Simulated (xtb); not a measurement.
xtb input (GFN2-xTB):

```bash
xtb mol.xyz --gfn 2 --sp --chrg 1 --uhf 0
```
mol.xyz:
```
1

Ag     0.00000000     0.00000000     0.00000000
```

End of the output:

```
         :::::::::::::::::::::::::::::::::::::::::::::::::::::
         ::                     SUMMARY                     ::
         :::::::::::::::::::::::::::::::::::::::::::::::::::::
         :: total energy              -3.386121480053 Eh    ::
         :: gradient norm              0.000000000000 Eh/a0 ::
         :: HOMO-LUMO gap              3.842555799027 eV    ::
         ::.................................................::
         :: SCC energy                -3.386121480053 Eh    ::
         :: -> isotropic ES            0.138536666667 Eh    ::
Note: The following floating-point exceptions are signalling: IEEE_DENORMAL
normal termination of xtb
         :: -> anisotropic ES          0.000000000000 Eh    ::
         :: -> anisotropic XC          0.000000000000 Eh    ::
         :: -> dispersion              0.000000000000 Eh    ::
         :: repulsion energy           0.000000000000 Eh    ::
         :: add. restraining           0.000000000000 Eh    ::
         :: total charge               1.000000000000 e     ::
         :::::::::::::::::::::::::::::::::::::::::::::::::::::

           -------------------------------------------------
          |                Property Printout                |
           -------------------------------------------------

    * Orbital Energies and Occupations

         #    Occupation            Energy/Eh            Energy/eV
      -------------------------------------------------------------
         1        2.0000           -0.7220345             -19.6476
         2        2.0000           -0.7220345             -19.6476
         3        2.0000           -0.7220345             -19.6476
         4        2.0000           -0.7220345             -19.6476
         5        2.0000           -0.7220345             -19.6476 (HOMO)
         6                         -0.5808232             -15.8050 (LUMO)
         7                         -0.3676237             -10.0035
         8                         -0.3676237             -10.0035
         9                         -0.3676237             -10.0035
      -------------------------------------------------------------
                  HL-Gap            0.1412113 Eh            3.8426 eV
             Fermi-level           -0.6514289 Eh          -17.7263 eV

     #   Z          covCN         q      C6AA      α(0)
     1  47 Ag       0.000     1.000   375.103    50.190

 Mol. C6AA /au·bohr⁶  :        375.102613
 Mol. C8AA /au·bohr⁸  :      33334.156000
 Mol. α(0) /au        :         50.189649

Wiberg/Mayer (AO) data.
largest (>0.10) Wiberg bond orders for each atom

 ---------------------------------------------------------------------------
     #   Z sym  total        # sym  WBO       # sym  WBO       # sym  WBO
 ---------------------------------------------------------------------------
     1  47 Ag   0.000
 ---------------------------------------------------------------------------

molecular dipole:
                 x           y           z       tot (Debye)
 q only:        0.000       0.000       0.000
   full:        0.000       0.000       0.000       0.000
molecular quadrupole (traceless):
                xx          xy          yy          xz          yz          zz
 q only:        0.000       0.000       0.000       0.000       0.000       0.000
  q+dip:        0.000       0.000       0.000       0.000       0.000       0.000
   full:        0.000       0.000       0.000       0.000       0.000       0.000

           -------------------------------------------------
          | TOTAL ENERGY               -3.386121480053 Eh   |
          | GRADIENT NORM               0.000000000000 Eh/α |
          | HOMO-LUMO GAP               3.842555799027 eV   |
           -------------------------------------------------

------------------------------------------------------------------------
------------------------------------------------------------------------
 total:
 SCF:
```
